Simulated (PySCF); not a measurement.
**Unknown compound**

The spectra below were simulated for a compound C11H12.

$^{1}$H NMR (400 MHz, computed): δ 6.08 (m, 1H), 6.05 (m, 1H), 5.85 (m, 1H), 5.79 (m, 1H), 5.75 (m, 1H), 2.60 (sept of d of d, J = 7.7, 3.0, 1.6 Hz, 1H), 1.28 (d, J = 7.7 Hz, 6H).

$^{13}$C{$^{1}$H} NMR (computed): δ 140.1 (CH2), 133.4 (CH), 130.6 (CH), 129.5 (CH), 117.6 (C), 105.2 (C), 95.9 (C), 82.8 (C), 25.1 (CH3, 2C), 23.5 (CH).

No solvent model, relativity neglected, one averaged value for each set of equivalent atoms, one computed conformer. PBE0-D3(BJ)/def2-SVP structure; CAM-B3LYP/pcSseg-1 with gauge-including orbitals; couplings computed with B3LYP/pcJ-1 (without the spin–dipole term); PySCF.

Referencing at the same level of theory: $^{1}$H, $^{13}$C vs TMS.

Q: Choose the structure that fits.
A. C#Cc1cc(C)ccc1CC
B. CC1=Cc2ccccc2CC1
C. C=CC#C/C=C\C#CC(C)C

A: C. 

1. The formula gives 6 degrees of unsaturation (no ring in the answer).
2. 10 carbon signals for 11 carbons: some carbons are equivalent by symmetry or fast rotation.
3. Carbon types of the structure: 4 × C, 4 × CH, 1 × CH2, 2 × CH3, which accounts for all hydrogens.
4. δC 140.1: terminal =CH2 carbon; the olefinic region.
5. δC 133.4, 130.6, 129.5: alkene CH; the olefinic region.
6. δC 117.6, 105.2, 95.9, 82.8: alkyne carbon.
7. δC 23.5: propargylic sp3 CH; aliphatic region, no heteroatom directly attached.
8. δH 6.05, 5.85, 5.79: hydrogen on an alkene CH; a vinylic proton, deshielded by the sp2 carbon and the C=C anisotropy.
9. The protons at 2.60 and 1.28 share a coupling of 7.7 Hz (vicinal).

The others: C#Cc1cc(C)ccc1CC would give 11 carbon signals, not 10; CC1=Cc2ccccc2CC1 would give 11 carbon signals, not 10.

Splittings below 1 Hz are ignored in the labels, and close J values are merged. Unscaled 3J(H,H) at this level run about 10 % above measured values. Shifts are as computed, not scaled to solution data. Of 1313 compounds with measured shifts, 239 miss one by over three times the rms of a fit or turn the order of signals round; such compounds aren't used in these exercises.

Wall-clock times with 23 atoms in the input: CAM-B3LYP/pcSseg-1 NMR shielding (3 runs), 54 s to 2.2 min each; B3LYP/pcJ-1 indirect spin-spin coupling, 1.8 min. They ran on 2 threads of Intel Xeon Platinum 8259CL or Intel Xeon at 2.5 GHz. Each time covers all that its run computed. The hosts were shared with other jobs, which can slow a run.
